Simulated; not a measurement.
Input (CCSD(T)/aug-cc-pVDZ):

Input:
```yaml
crystal:
  periodic: [false, false, false]
  atoms:
    - {symbol: B, position_ang: [-0.00000000, -0.00000000, -0.20551333]}
    - {symbol: H, position_ang: [0.00000000, 0.00000000, 1.02756663]}
basis:
  gaussian:
    orbitals: aug-cc-pVDZ
magnetization: {spin_polarized: false}
correlation: {method: ccsd_t, electrons: outside_noble_gas}
output: {forces: true}
```

End of the output:

```
integrals: 0.00 GiB planned
315 factors; integrals over basis functions are off by at most 3.9e-4 eV
mean field: 0.05 GiB planned
mean field evaluation 1: about -683.3473 eV, gradient 7.2e0 eV
mean field evaluation 2: about -683.3467 eV, gradient 7.2e0 eV
mean field evaluation 4: about -683.7223 eV, gradient 4.6e-1 eV
mean field evaluation 8: about -683.7249 eV, gradient 1.9e-4 eV
mean field evaluation 16: about -683.7249 eV, gradient 1.0e-6 eV
mean field -683.72492102 eV, -25.1264274021 hartree, gradient 1.0e-6 eV, S^2 0.000000; 0 other end points of the search recorded, 0 dependent functions left out; unrestricted orbitals would lower it
1 core orbitals not correlated
reference -683.72492102 eV, -25.1264274021 hartree; 2, 2 occupied and 29, 29 virtual orbitals, 315 factors
densities: 0.06 GiB planned
second order -1.69738634 eV of doubles, -0.00000000 eV of singles
coupled cluster: 0.05 GiB planned
cycle   1  -2.14779052 eV  change   -4.5e-1 eV  update   6.6e-2
cycle   2  -2.42145183 eV  change   -2.7e-1 eV  update   3.4e-2
cycle   3  -2.44024098 eV  change   -1.9e-2 eV  update   1.1e-2
cycle   4  -2.44470745 eV  change   -4.5e-3 eV  update   2.9e-3
cycle   5  -2.44412139 eV  change    5.9e-4 eV  update   1.2e-3
cycle   6  -2.44385835 eV  change    2.6e-4 eV  update   4.7e-4
cycle   7  -2.44424883 eV  change   -3.9e-4 eV  update   1.3e-4
cycle   8  -2.44422530 eV  change    2.4e-5 eV  update   3.8e-5
cycle   9  -2.44417743 eV  change    4.8e-5 eV  update   1.2e-5
cycle  10  -2.44419213 eV  change   -1.5e-5 eV  update   3.1e-6
cycle  11  -2.44419172 eV  change    4.1e-7 eV  update   7.6e-7
perturbative correction -0.04116480 eV, -0.0015127785 hartree
the calculation of the forces begins
mean field evaluation 32: about -683.7249 eV, gradient 1.0e-6 eV
Total energy: -686.21027754 eV, -25.2177625696 hartree
Atom 0 at    -0.000000    -0.000000    -0.205513 Å, force     0.000000    -0.000000    -0.386218 eV/Å
Atom 1 at     0.000000     0.000000     1.027567 Å, force    -0.000000     0.000000     0.386218 eV/Å
Dipole moment:     0.000000    -0.000000     0.279718 e Å
```
